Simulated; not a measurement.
Values are calculated unless marked as measured or tabulated.
Neutral meitnerium inside a hard spherical wall (all orbitals vanish at R), configuration held at [Rn] 5f14 6d7 7s2 and not refilled when levels cross. Level of theory: scalar-relativistic Kohn-Sham, r2SCAN, spin-polarised, spherical densities, finite nucleus; open shells are filled with parallel spins first (spin-orbit coupling, left out, can overturn this in heavy ions); meta-GGA in the generalised Kohn-Sham scheme; Fermi nuclear charge, rms radius 6.02 fm (estimated from 0.836 A^(1/3) + 0.57 fm) (a radial shooting solver on a logarithmic mesh with Libxc functionals). Eigenvalues in eV for spin up, with the zero of energy where the potential of the charges vanishes at infinity; a dash marks a level that is unbound or too diffuse for the functional's potential to be trusted. A positive occupied level is held by the wall or, in an anion where self-interaction has pushed it up, behind a barrier. The pressure on the wall is -dE/dV.

| R (bohr) | E (hartree) | kinetic (hartree) | e(6p) | e(5f) | e(7s) | e(6d) | e(7p, empty) | e(7d, empty) | pressure (GPa) |
|---|---|---|---|---|---|---|---|---|---|
| free | -43594.9311 | 56391.793 | -52.619 | -50.933 | -9.046 | -6.989 | - | - | 0 |
| 15 | -43594.9311 | 56391.793 | -52.619 | -50.933 | -9.046 | -6.989 | -0.803 | - | < 0.0001 |
| 8 | -43594.9298 | 56391.808 | -52.542 | -50.855 | -8.987 | -6.921 | -0.371 | 5.648 | 0.0672 |
| 7 | -43594.9257 | 56391.849 | -52.373 | -50.682 | -8.852 | -6.771 | 0.105 | 7.685 | 0.380 |
| 3.5 | -43593.8068 | 56397.748 | -42.177 | -39.318 | 3.763 | 3.231 | 23.076 | 51.930 | 361 |
| 3 | -43592.2295 | 56404.898 | -35.143 | -31.010 | 16.669 | 11.550 | 43.604 | 82.289 | 1280 |
| 2.5 | -43587.7615 | 56424.213 | -21.658 | -15.362 | 47.131 | 29.231 | 88.304 | 141.98 | 5570 |

Time and hardware: 7 timed runs behind this took 0.34 to 0.37 s of wall time each (median 0.34 s), on one thread (processor not recorded).
